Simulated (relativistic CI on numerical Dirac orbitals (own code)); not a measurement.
## Line list: Electric-dipole lines, Th XX

Method of calculation: Dirac-Coulomb-Breit CI, KLI orbitals optimised for each configuration, model QED (radiative potential, 1s self-energy scaled to tabulated hydrogen-like ionisation energies), unscaled Slater integrals (own radial code, finite nucleus).

CI space (outside the closed core [Kr] 4d10 4f14): 5s2.5p6.5d3, 5s2.5p6.5d2.5f, 5s2.5p5.5d4, 5s2.5p6.5d2.6s, 5s2.5p6.5d2.5g, 5s.5p6.5d4, 5s2.5p6.5d2.6p, 5s2.5p6.5d.5f.6s, 5s2.5p6.5d.6s.6p, 5s2.5p6.5d2.6d, 5s2.5p6.5d.5f2, 5s2.5p6.5f3, 5s2.5p6.5f2.6s, 5s2.5p6.5f2.5g, 5s2.5p6.5f2.6p, 5s2.5p6.5d.6s2, 5s2.5p6.5f.6s2, 5s2.5p6.5g.6s2, 5s2.5p6.6s2.6p, 5s2.5p6.5d.5g2, 5s2.5p6.5f.5g2, 5s2.5p6.5g2.6s, 5s2.5p6.5g3, 5s2.5p6.5g2.6p, 5s2.5p6.5d.5f.6p, 5s2.5p6.5f.6s.6p, 5s2.5p6.5f.5g.6p, 5s2.5p6.5f.6p2, 5p6.5d5, 5p5.5d6. Double excitations out of closed p, d and f shells are left out; levels of such configurations are missing from the list, as are those of other unlisted configurations, and high levels can miss mixing partners. These lack a partner that the ground configuration has and come out too high: 5s2.5p6.5d2.6d.

| λ vac (nm) | Lower | Upper | A (s⁻¹) | log gf | S velocity/length |
| --- | --- | --- | --- | --- | --- |
| 9.0164 | 5s2.5p6.5d3 4F_3/2 [1] | 5s2.5p6.5d2.5f 2D°_5/2 [194] | 4.56e+11 | 0.52 | 0.71 |
| 9.0482 | 5s2.5p6.5d3 4F_3/2 [1] | 5s2.5p6.5d2.5f 2F°_5/2 [193] | 1.18e+12 | 0.94 | 0.70 |
| 9.1087 | 5s2.5p6.5d3 4F_3/2 [1] | 5s2.5p6.5d2.5f 2D°_3/2 [188] | 4.61e+11 | 0.36 | 0.75 |
| 9.1126 | 5s2.5p6.5d3 4F_3/2 [1] | 5s2.5p5.5d4 2F°_5/2 [187] | 8.18e+11 | 0.79 | 0.69 |
| 9.1414 | 5s2.5p6.5d3 4F_3/2 [1] | 5s2.5p6.5d2.5f 4F°_3/2 [184] | 1.51e+12 | 0.88 | 0.74 |
| 9.8135 | 5s2.5p6.5d3 4F_5/2 [2] | 5s2.5p6.5d2.5f 4F°_7/2 [177] | 2.25e+11 | 0.42 | 0.72 |
| 9.8499 | 5s2.5p6.5d3 2G_9/2 [6] | 5s2.5p6.5d2.5f 2H°_9/2 [183] | 2.35e+11 | 0.53 | 0.72 |
| 9.9837 | 5s2.5p6.5d3 2G_7/2 [4] | 5s2.5p6.5d2.5f 4F°_7/2 [177] | 1.74e+11 | 0.32 | 0.76 |
| 10.016 | 5s2.5p6.5d3 2G_7/2 [4] | 5s2.5p6.5d2.5f 2G°_9/2 [174] | 1.39e+11 | 0.32 | 0.73 |
| 10.041 | 5s2.5p6.5d3 4P_1/2 [5] | 5s2.5p6.5d2.5f 4D°_3/2 [172] | 2.80e+11 | 0.23 | 0.70 |
| 10.046 | 5s2.5p6.5d3 2G_9/2 [6] | 5s2.5p6.5d2.5f 2G°_9/2 [174] | 2.37e+11 | 0.55 | 0.70 |
| 10.187 | 5s2.5p6.5d3 4F_9/2 [9] | 5s2.5p6.5d2.5f 4F°_9/2 [197] | 2.23e+11 | 0.54 | 0.70 |
| 10.250 | 5s2.5p6.5d3 4F_7/2 [8] | 5s2.5p6.5d2.5f 2G°_7/2 [191] | 2.37e+11 | 0.47 | 0.75 |
| 10.419 | 5s2.5p6.5d3 4F_9/2 [9] | 5s2.5p6.5d2.5f 2H°_11/2 [186] | 2.05e+11 | 0.60 | 0.72 |
| 10.542 | 5s2.5p6.5d3 4F_7/2 [8] | 5s2.5p6.5d2.5f 4D°_5/2 [178] | 2.35e+11 | 0.37 | 0.67 |
| 10.621 | 5s2.5p6.5d3 2H_11/2 [13] | 5s2.5p6.5d2.5f 2H°_11/2 [186] | 3.16e+11 | 0.81 | 0.67 |
| 10.635 | 5s2.5p6.5d3 2G_7/2 [4] | 5s2.5p5.5d4 2F°_5/2 [134] | 1.68e+11 | 0.23 | 0.64 |
| 10.673 | 5s2.5p6.5d3 2H_11/2 [13] | 5s2.5p6.5d2.5f 2H°_9/2 [183] | 1.94e+11 | 0.52 | 0.62 |
| 10.691 | 5s2.5p6.5d3 4F_9/2 [9] | 5s2.5p6.5d2.5f 2G°_7/2 [173] | 2.60e+11 | 0.55 | 0.63 |
| 10.861 | 5s2.5p6.5d3 2G_9/2 [6] | 5s2.5p5.5d4 2F°_7/2 [123] | 1.42e+11 | 0.30 | 0.58 |

Terms are leading LS components. Brackets give the number of a level in order of energy, since labels repeat. The list gives strong lines, with weight on those to low levels, among the lowest 200 of 2110 levels, so that lines to higher ones, which can be the strongest, are missing. Levels whose partners in the same complex of configurations lie outside the list can be far off, and so can their lines. Rates are taken at the computed energies, electric ones in the length gauge. A velocity-to-length ratio far from 1 marks an uncertain rate.

At this charge energies of transitions that change n are usually good to better than 1 %, and those within a shell (Δn = 0) to a few per cent. Terms inside the open d or f shell come out 10 to 20 % too wide with unscaled integrals.

LS names give the leading component of a level, which can be under half, so a name can repeat, a term be missing and a line seem to break the LS rules.

Timing: the run behind this took 2.8 s on one thread of Arm Neoverse V2. The host was shared with other jobs, which can slow a run.
